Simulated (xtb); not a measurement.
These are GFN2-xTB (xtb 6.7.1) values and carry that method's errors.

```
xtb start.xyz --ohess tight --gfn 2 --chrg 0 --uhf 0 --iterations 400

# start.xyz
6

O      1.085363    -0.304101    -0.549187
C      0.260556     0.200994     0.417317
C     -1.053911    -0.014999     0.405373
O     -0.604326     1.240442     0.170679
H      1.895870    -0.573575    -0.083582
H     -1.583553    -0.548761    -0.360599
```

Output:

```
[...]
          :  Broyden damping             0.4000000          :
          :  net charge                          0          :
          :  unpaired electrons                  0          :
          ...................................................

 iter      E             dE          RMSdq      gap      omega  full diag
   1    -13.4299716 -0.134300E+02  0.347E-05    3.68       0.0  T
   2    -13.4299716 -0.211386E-12  0.206E-05    3.68    1979.0  T
   3    -13.4299716  0.950351E-12  0.168E-05    3.68    2424.4  T

   *** convergence criteria satisfied after 3 iterations ***

         #    Occupation            Energy/Eh            Energy/eV
      -------------------------------------------------------------
         1        2.0000           -0.7733028             -21.0426
       ...           ...                  ...                  ...
         5        2.0000           -0.6145986             -16.7241
         6        2.0000           -0.5996092             -16.3162
         7        2.0000           -0.5435728             -14.7914
         8        2.0000           -0.5117954             -13.9267
         9        2.0000           -0.4970692             -13.5259
        10        2.0000           -0.4862001             -13.2302
        11        2.0000           -0.3757761             -10.2254 (HOMO)
        12                         -0.2405350              -6.5453 (LUMO)
        13                         -0.1817940              -4.9469
        14                          0.0230939               0.6284
        15                          0.1204964               3.2789
        16                          0.1771564               4.8207
       ...                                ...                  ...
        18                          0.8091478              22.0180
      -------------------------------------------------------------
                  HL-Gap            0.1352411 Eh            3.6801 eV
             Fermi-level           -0.3081555 Eh           -8.3853 eV


         :::::::::::::::::::::::::::::::::::::::::::::::::::::
         ::                     SUMMARY                     ::
         :::::::::::::::::::::::::::::::::::::::::::::::::::::
         :: total energy             -13.304655020016 Eh    ::
         :: gradient norm              0.000207021075 Eh/a0 ::
         :: HOMO-LUMO gap              3.680097457970 eV    ::
         ::.................................................::
         :: SCC energy               -13.429971592159 Eh    ::
         :: -> isotropic ES            0.043707022061 Eh    ::
         :: -> anisotropic ES         -0.001600850780 Eh    ::
         :: -> anisotropic XC         -0.000707557700 Eh    ::
         :: -> dispersion             -0.002036377081 Eh    ::
         :: repulsion energy           0.125316572144 Eh    ::
         :: add. restraining           0.000000000000 Eh    ::
         :: total charge              -0.000000000000 e     ::
         :::::::::::::::::::::::::::::::::::::::::::::::::::::

           -------------------------------------------------
          |                Numerical Hessian                |
           -------------------------------------------------
step length          :   0.00500
SCC accuracy         :   0.30000
Hessian scale factor :   1.00000
frozen atoms in %    :   0.00000    0
RMS gradient         :   0.00021
estimated CPU  time      0.00 min
estimated wall time      0.00 min

writing file <hessian>.

 projected vibrational frequencies (cm⁻¹)
eigval :       -0.00    -0.00    -0.00     0.00     0.00     0.00
eigval :      412.54   442.48   465.03   536.51   593.54   872.15
eigval :     1067.56  1117.46  1297.21  1867.46  3222.67  3431.36
           -------------------------------------------------
          |                Property Printout                |
           -------------------------------------------------

    * Orbital Energies and Occupations

         #    Occupation            Energy/Eh            Energy/eV
      -------------------------------------------------------------
         1        2.0000           -0.7733029             -21.0426
         2        2.0000           -0.7349460             -19.9989
         3        2.0000           -0.6829880             -18.5850
         4        2.0000           -0.6368750             -17.3303
         5        2.0000           -0.6145986             -16.7241
         6        2.0000           -0.5996092             -16.3162
         7        2.0000           -0.5435727             -14.7914
         8        2.0000           -0.5117954             -13.9267
         9        2.0000           -0.4970692             -13.5259
        10        2.0000           -0.4862001             -13.2302
        11        2.0000           -0.3757760             -10.2254 (HOMO)
        12                         -0.2405350              -6.5453 (LUMO)
        13                         -0.1817940              -4.9469
        14                          0.0230939               0.6284
        15                          0.1204963               3.2789
        16                          0.1771564               4.8207
        17                          0.3283474               8.9348
        18                          0.8091478              22.0180
      -------------------------------------------------------------
                  HL-Gap            0.1352410 Eh            3.6801 eV
             Fermi-level           -0.3081555 Eh           -8.3853 eV

     #   Z          covCN         q      C6AA      α(0)
     1   8 O        1.659    -0.323    19.409     5.947
     2   6 C        2.690     0.339    21.247     7.544
     3   6 C        2.673    -0.077    29.901     8.948
     4   8 O        1.620    -0.384    20.557     6.120
     5   1 H        0.805     0.348     0.593     1.209
     6   1 H        0.927     0.097     1.812     2.105

 Mol. C6AA /au·bohr⁶  :        443.296909
 Mol. C8AA /au·bohr⁸  :      10271.502643
 Mol. α(0) /au        :         31.872717

Wiberg/Mayer (AO) data.
largest (>0.10) Wiberg bond orders for each atom

 ---------------------------------------------------------------------------
     #   Z sym  total        # sym  WBO       # sym  WBO       # sym  WBO
 ---------------------------------------------------------------------------
     1   8 O    2.255 --     2 C    1.200     5 H    0.851     3 C    0.123
     2   6 C    3.897 --     3 C    1.600     1 O    1.200     4 O    1.080
     3   6 C    3.531 --     2 C    1.600     6 H    0.949     4 O    0.838
                             1 O    0.123
     4   8 O    2.008 --     2 C    1.080     3 C    0.838
     5   1 H    0.879 --     1 O    0.851
     6   1 H    0.991 --     3 C    0.949
 ---------------------------------------------------------------------------

Topologies differ in total number of bonds
Writing topology from bond orders to xtbtopo.mol

molecular dipole:
                 x           y           z       tot (Debye)
 q only:        0.582      -0.524      -0.071
   full:        0.797      -0.406       0.239       2.353
molecular quadrupole (traceless):
                xx          xy          yy          xz          yz          zz
 q only:        5.197       2.366      -3.992       0.161      -1.039      -1.205
  q+dip:        7.146       3.498      -5.824      -0.814      -2.043      -1.322
   full:        6.272       3.604      -5.025      -0.733      -1.720      -1.247

           -------------------------------------------------
          |                Geometry Summary                 |
           -------------------------------------------------

      molecular mass/u    :       58.0361631
   center of mass at/Å    :        0.0800245       0.0906059      -0.0255634
  moments of inertia/u·Å² :        0.2117521E+02   0.6080418E+02   0.8099698E+02
rotational constants/cm⁻¹ :        0.7961022E+00   0.2772446E+00   0.2081267E+00

 * 5 selected distances

     #   Z          #   Z                                           value/Å
     1   8 O        2   6 C                                       1.2913075
     2   6 C        3   6 C                                       1.3135955
     2   6 C        4   8 O                                       1.3253062 (max)
     1   8 O        5   1 H                                       0.9701440 (min)
     3   6 C        6   1 H                                       1.0625670

 * 4 distinct bonds (by element types)

   Z      Z             #   av. dist./Å        max./Å        min./Å
   1 H    6 C           1     1.0625670     1.0625670     1.0625670
   6 C    6 C           1     1.3135955     1.3135955     1.3135955
   1 H    8 O           1     0.9701440     0.9701440     0.9701440
   6 C    8 O           2     1.3083068     1.3253062     1.2913075

           -------------------------------------------------
          |               Frequency Printout                |
           -------------------------------------------------
 projected vibrational frequencies (cm⁻¹)
eigval :       -0.00    -0.00    -0.00     0.00     0.00     0.00
eigval :      412.54   442.48   465.03   536.51   593.54   872.15
eigval :     1067.56  1117.46  1297.21  1867.46  3222.67  3431.36
 reduced masses (amu)
   1: 13.01   2: 14.13   3: 14.88   4: 14.18   5: 14.45   6: 10.79   7:  9.53   8:  8.80
Molecule has no symmetry elements
It seems to be the C1 point group
   9: 11.99  10:  5.21  11:  8.02  12:  3.17  13: 12.89  14:  6.39  15: 10.91  16: 11.90
  17:  2.01  18:  1.85
 IR intensities (km·mol⁻¹)
   1:  0.89   2:  2.06   3:  1.95   4:  0.82   5:  0.31   6:  1.70   7: 79.86   8: 52.46
   9: 12.52  10:179.81  11:251.24  12: 17.54  13: 66.10  14: 97.62  15:296.42  16:416.82
  17:  4.89  18: 68.23
 Raman intensities (Ä⁴*amu⁻¹)
   1:  0.00   2:  0.00   3:  0.00   4:  0.00   5:  0.00   6:  0.00   7:  0.00   8:  0.00
   9:  0.00  10:  0.00  11:  0.00  12:  0.00  13:  0.00  14:  0.00  15:  0.00  16:  0.00
  17:  0.00  18:  0.00
 output can be read by thermo (or use thermo option).
 writing <g98.out> molden fake output.
 recommended (thermochemical) frequency scaling factor: 1.0
           -------------------------------------------------
          |             Thermodynamic Functions             |
           -------------------------------------------------

c1  symmetry found (for desy threshold:  0.10E+00) used in thermo

          ...................................................
          :                      SETUP                      :
          :.................................................:
          :  # frequencies                          12      :
          :  # imaginary freq.                       0      :
          :  linear?                             false      :
          :  only rotor calc.                    false      :
          :  symmetry                               c1      :
          :  rotational number                       1      :
          :  scaling factor                  1.0000000      :
          :  rotor cutoff                   50.0000000 cm⁻¹ :
          :  imag. cutoff                  -20.0000000 cm⁻¹ :
          :.................................................:

    mode    ω/cm⁻¹     T·S(HO)/kcal·mol⁻¹    T·S(FR)/kcal·mol⁻¹   T·S(vib)
   ------------------------------------------------------------------------
   ------------------------------------------------------------------------

   temp. (K)  partition function   enthalpy   heat capacity  entropy
                                   cal/mol     cal/K/mol   cal/K/mol   J/K/mol
 298.15  VIB   1.73                  818.836      7.646      3.838
         ROT  0.247E+05              888.752      2.981     23.079
         INT  0.427E+05             1707.588     10.626     26.916
         TR   0.428E+27             1481.254      4.968     38.079
         TOT                        3188.8420    15.5946    64.9951   271.9395

       T/K    H(0)-H(T)+PV         H(T)/Eh          T*S/Eh         G(T)/Eh
   ------------------------------------------------------------------------
    298.15    0.508174E-02    0.399969E-01    0.308813E-01    0.911563E-02
   ------------------------------------------------------------------------

         :::::::::::::::::::::::::::::::::::::::::::::::::::::
         ::                  THERMODYNAMIC                  ::
         :::::::::::::::::::::::::::::::::::::::::::::::::::::
         :: total free energy         -13.295539387776 Eh   ::
         ::.................................................::
         :: total energy              -13.304655020017 Eh   ::
         :: zero point energy           0.034915160421 Eh   ::
         :: G(RRHO) w/o ZPVE           -0.025799528180 Eh   ::
         :: G(RRHO) contrib.            0.009115632241 Eh   ::
         :::::::::::::::::::::::::::::::::::::::::::::::::::::

optimized geometry written to: xtbopt.xyz

           -------------------------------------------------
          | TOTAL ENERGY              -13.304655020017 Eh   |
          | TOTAL ENTHALPY            -13.264658116403 Eh   |
          | TOTAL FREE ENERGY         -13.295539387776 Eh   |
          | GRADIENT NORM               0.000207027829 Eh/α |
          | HOMO-LUMO GAP               3.680095435452 eV   |
           -------------------------------------------------

------------------------------------------------------------------------
```

Cost: around 0.20 core-seconds (rough).
